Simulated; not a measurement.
A set of 12 reactions (ligand exchange), with CCSD(T)/CBS values in kJ/mol:

```json
{"reaction": "`C[SiH2][SiH2]F` + H₂S → `C[SiH2][SiH2]S` + H–F", "ΔE": "59.8"}
{"reaction": "`[AlH2][O]/C=N\\[SiH3]` + `N=CS` → `[AlH2]/[N]=C\\S` + `O/C=N/[SiH3]`", "ΔE": "27.8"}
{"reaction": "`C[SiH2]N[SiH2]F` + `OC[SeH]` → `F[SiH2]OC[SeH]` + `C[SiH2]N`", "ΔE": "-26.2"}
{"reaction": "`BC(C)(F)[SiH3]` + `[NH2][Al]([NH2])[OH]` → `[NH2][Al]([NH2])[O][SiH3]` + `BC(C)F`", "ΔE": "-122.0"}
{"reaction": "`CO[SiH2]C[SiH3]` + `S[SiH2]Cl` → `CO[SiH2]S[SiH2]Cl` + `C[SiH3]`", "ΔE": "-63.9"}
{"reaction": "`CO[SiH2]C#C[SiH](C)OC` + `[SH][GeH3]` → `CO[SiH2][S][GeH3]` + `C#C[SiH](C)OC`", "ΔE": "-30.1"}
{"reaction": "`CC(=O)[SiH3]` + `B/C=C/O` → `B/C=C/O[SiH3]` + `CC=O`", "ΔE": "-94.6"}
{"reaction": "`[SiH3][O][Mg][O][SiH3]` + `BN` → `BN[SiH3]` + `[OH][Mg][O][SiH3]`", "ΔE": "86.5"}
{"reaction": "`F[SiH2][SiH3]` + `O[SiH3]` → `[SiH3]O[SiH2][SiH3]` + H–F", "ΔE": "19.4"}
{"reaction": "`C#[C][GeH2][Cl]` + H–F → `[F][GeH2][Cl]` + `C#C`", "ΔE": "-39.0"}
{"reaction": "`OC[CH2][InH2]` + HBr → `[Br][InH2]` + `CCO`", "ΔE": "-147.5"}
{"reaction": "`CC(=O)O[SiH3]` + `O[Si]1(O)CO1` → `O[Si]1(O[SiH3])CO1` + `CC(=O)O`", "ΔE": "-22.1"}
```

Isolated molecules relaxed with PBE0-D4/def2-TZVP; ΔE leaves out vibrations. CCSD(T)/CBS is the MP2 limit (def2-TZVPP, def2-QZVPP) plus CCSD(T) − MP2 in def2-TZVPP, frozen cores. This one scheme is used for every species. Double bonds are as drawn, so ΔE can hold a change between cis and trans. DFT in def2-TZVPP. B3LYP here is the variant with VWN-RPA as its local correlation; programs differ in this. def2 core potentials past Kr. For Br, Ge, In, Mg, Se outer-core shells are correlated without core-valence functions, which leaves a few kJ/mol of doubt a bond. Scalar relativity is left out up to krypton. Each species was taken in one conformer, which may not be the lowest. Close contacts that the SMILES don't draw, and that count in the energies: In···O 2.48 Å in `OC[CH2][InH2]`.

Task: Give the mean, mean absolute and largest difference (level minus CCSD(T)/CBS, kJ/mol) for: PBE-D4, r2SCAN-D4, PBE0-D4, B3LYP-D4, ωB97X-V, ωB97M-V, PBE, r2SCAN, HF/def2-TZVPP, SCS-MP2/def2-TZVPP, HF/def2-QZVPP, MP2/def2-QZVPP, SCS-MP2/def2-QZVPP, MP2/CBS(def2). (Estimate.)

Result: Computed: 
```
             level  mean  mean absolute  largest
            PBE-D4   1.5            8.4     28.1
         r2SCAN-D4  -0.6            5.2    -12.3
           PBE0-D4  -0.9            5.8     13.1
          B3LYP-D4  -2.4            4.7    -11.8
           ωB97X-V  -1.0            3.8    -13.0
           ωB97M-V  -0.3            3.3    -10.7
               PBE   2.6            9.4     24.0
            r2SCAN  -0.3            5.5    -13.4
     HF/def2-TZVPP  -7.6           18.9    -55.6
SCS-MP2/def2-TZVPP  -1.0            3.9    -13.0
     HF/def2-QZVPP  -7.7           20.0    -57.4
    MP2/def2-QZVPP  -1.3            2.3     -5.5
SCS-MP2/def2-QZVPP  -1.5            3.7    -12.7
     MP2/CBS(def2)  -1.7            2.7     -5.5
```

The largest T1 diagnostic in the set is 0.015, for `[AlH2]/[N]=C\S` (customary mark 0.02).

CCSD(T)/CBS is a level of theory with its own doubt, and the functionals carry their triple-zeta basis error, so these figures describe this set and don't rank the functionals.

Wall-clock times of runs on species here (2 to 21 atoms): PBE-D4/def2-TZVPP single point (46 runs), 0.2 to 10 s each on 2 to 4 threads, plus one NVIDIA H100 GPU for 6 of the runs; B3LYP-D4/def2-TZVPP single point (46 runs), 0.25 to 8.5 s each on 2 to 4 threads, plus one NVIDIA H100 GPU for 6 of the runs; B97M-V/def2-TZVPP single point (37 runs), 0.45 to 14 s each on 2 to 4 threads, plus one NVIDIA H100 GPU for 2 of the runs; CCSD(T)/def2-QZVPP single point (10 runs), 0.75 s to 5.1 min each on 2 to 4 threads, plus one NVIDIA H100 GPU for 4 of the runs; PBE0-D4/def2-TZVP relaxation (46 runs), 0.6 s to 3.1 min each on 2 to 4 threads, plus one NVIDIA H100 GPU for 6 of the runs; PBE0-D4/def2-TZVP vibrational analysis (36 runs), 1.2 s to 3 min each on 2 to 4 threads, plus one NVIDIA H100 GPU for one of the runs. They ran on various AMD EPYC, Arm Neoverse and Intel Xeon processors (where recorded). Some hosts and some GPUs were shared, so the times are rough. The program was a development build.
